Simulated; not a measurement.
Reactions of C6H12, SMILES `CCC=C(C)C`.

Computed with an electronic-structure code on PBE0-D4/def2-TZVP structures; ΔE is electronic, products minus reactants. CCSD(T)/CBS is the MP2 limit (def2-TZVPP, def2-QZVPP) plus CCSD(T) − MP2 in def2-TZVPP, frozen cores. This one scheme is used for every species, atoms too. No spin–orbit coupling; open shells (•) take unrestricted orbitals. Spin–orbit coupling would lower the free atoms: a little for C. Bonds to Ge are less sure, by a few kJ/mol each and by 10 to 20 or more in all where they break to atoms, as the def2 sets lack core-valence functions. Scalar relativity is left out up to krypton. One conformer a species, not always the lowest.

Problem. Order these by ΔE at CCSD(T)/CBS, lowest first. (Best estimate.)
A. `CCC=C(C)C` → 6 C• + 12 H•
B. `CCC=C(C)C` → `C=CC(C)(C)C`
C. `CCC=C(C)C` → `CC=C(C)C` + `[CH2]` (triplet)
D. `CCC=C(C)C` → `C1CCCCC1`
E. `CCC=C(C)C` + digermane → `[CH3][GeH2][GeH3]` + `CC=C(C)C`
F. `CCC=C(C)C` + `[OH][AlH2]` → `C[O][AlH2]` + `CC=C(C)C`
G. `CCC=C(C)C` + acetone → `CC(=O)CCC=C(C)C` + CH₄

Solution. D (-0.48 eV), E (-0.31 eV), G (-0.12 eV), B (+0.03 eV), F (+0.64 eV), C (+4.51 eV), A (+75.74 eV).

Largest T1 diagnostic: 0.013, for `CC(C)=O`.

Wall times of runs on species here: PBE0-D4/def2-TZVP vibrational analysis (8 runs), 1.7 s to 3.7 min each. They ran on 2 to 4 threads of various AMD EPYC and Arm Neoverse processors (where recorded). Some shared hosts; development build.
